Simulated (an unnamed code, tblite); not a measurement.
Series GeClX3: vertical triplet (eV) at several levels, gas phase, relaxed structures; the unnamed code, xTB through tblite. xTB has no spin-polarisation term. A dash marks a value that wasn't run or was left out as unsound. The structures are stationary points that may keep the symmetry of their start. Remarks come from the PBE and PBE0 runs and from stability tests at other levels; not every state was tested. HOMO above LUMO (over both spins in singlets and doublets, within one spin in higher multiplets; at PBE or PBE0), or a gap under 0.15 eV within one spin, warns that the state may not be the lowest or that an electron is smeared out.

```csv
species,state,geometry,GFN1-xTB,GFN2-xTB,PBE-D4/def2-TZVP,r2SCAN-D4/def2-TZVP,PBE0-D4/def2-TZVP,remarks
GeClF3,singlet,PBE-D4/def2-SVP,6.45,6.09,6.07,6.43,–,gap within one spin near zero at PBE or PBE0 (triplet)
GeCl(vinyl)3 (C6H9ClGe),singlet,B3LYP-D4/def2-SVP,4.53,4.35,4.25,3.97,4.11,–
GeCl(NHMe)3 (C3H12ClGeN3),singlet,PBE0-D4/def2-SVP,5.96,5.50,4.91,5.34,5.69,gap within one spin near zero at PBE or PBE0 (triplet)
GeCl(OiPr)3 (C9H21ClGeO3),singlet,r2SCAN-D4/def2-SVP,–,5.63,5.34,5.79,6.25,gap within one spin near zero at PBE or PBE0 (triplet)
```

Hardware: 69 runs behind this (inputs of 5 to 35 atoms), on 1 to 4 threads of various AMD EPYC, Arm Neoverse and Intel Xeon processors, plus one NVIDIA H100 GPU for 19 of the runs. The hosts and some GPUs were shared. The unnamed code was a development build.
